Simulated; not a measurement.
The numbers below are computed, except where a source is named.
Lv, configuration [Rn] 5f14 6d10 7s2 7p3.75 7d0.25 (fractional occupations, a model configuration).

Code: a radial shooting solver on a logarithmic mesh with Libxc functionals. Model: Dirac Kohn-Sham, LDA (Slater exchange, Perdew-Wang correlation), spin-unpolarised, spherical densities, finite nucleus; open shells are shared between the two j in proportion to 2j + 1; Fermi nuclear charge, rms radius 6.12 fm (estimated from 0.836 A^(1/3) + 0.57 fm).

Energy parts (Ry):
| part | energy |
|---|---|
| total | -104427.3755 |
| kinetic | 155652.0258 |
| electron-nucleus | -295289.6024 |
| Hartree | 36672.4857 |
| exchange-correlation | -1462.2846 |

Orbitals (lengths in bohr, moments of r in powers of bohr):
| orbital | occ. | eigenvalue (Ry) | <r^4> |
|---|---|---|---|
| 1s1/2 | 2 | -15495.80 | 4.961e-08 |
| 2s1/2 | 2 | -3206.071 | 5.772e-06 |
| 2p1/2 | 2 | -3138.782 | 2.900e-06 |
| 2p3/2 | 4 | -2161.021 | 9.983e-06 |
| 3s1/2 | 2 | -866.8320 | 0.0002105 |
| 3p1/2 | 2 | -830.8756 | 0.0001663 |
| 3p3/2 | 4 | -592.9840 | 0.0004039 |
| 3d3/2 | 4 | -533.5499 | 0.0002407 |
| 3d5/2 | 6 | -494.8634 | 0.0002988 |
| 4s1/2 | 2 | -252.5577 | 0.003939 |
| 4p1/2 | 2 | -234.2567 | 0.003727 |
| 4p3/2 | 4 | -165.6475 | 0.007945 |
| 4d3/2 | 4 | -136.5099 | 0.007412 |
| 4d5/2 | 6 | -125.8965 | 0.008826 |
| 4f5/2 | 6 | -87.74189 | 0.007002 |
| 4f7/2 | 8 | -84.58126 | 0.007591 |
| 5s1/2 | 2 | -68.41421 | 0.05536 |
| 5p1/2 | 2 | -59.95755 | 0.05913 |
| 5p3/2 | 4 | -39.70552 | 0.1241 |
| 5d3/2 | 4 | -27.22678 | 0.1582 |
| 5d5/2 | 6 | -24.44097 | 0.1895 |
| 5f5/2 | 6 | -9.53740 | 0.3494 |
| 5f7/2 | 8 | -8.90928 | 0.3842 |
| 6s1/2 | 2 | -13.97926 | 0.8739 |
| 6p1/2 | 2 | -10.74099 | 1.105 |
| 6p3/2 | 4 | -6.11100 | 2.688 |
| 6d3/2 | 4 | -2.25980 | 6.932 |
| 6d5/2 | 6 | -1.84659 | 9.250 |
| 7s1/2 | 2 | -1.65932 | 27.83 |
| 7p1/2 | 1.25 | -0.88496 | 59.12 |
| 7p3/2 | 2.5 | -0.39622 | 241.3 |
| 7d3/2 | 0.1 | -0.02068 | 235700 |
| 7d5/2 | 0.15 | -0.02017 | 258000 |

The highest occupied level is 7d5/2 at -0.274 eV. The density falls to 0.001 e/bohr^3 at r = 4.83 bohr. Summed over all electrons, <r^2> = 192.2 bohr^2, which gives a Langevin (diamagnetic) susceptibility term of -152 x 10^-6 cm^3/mol.

The calculation behind this needed 0.23 s of wall time on one thread (processor not recorded).
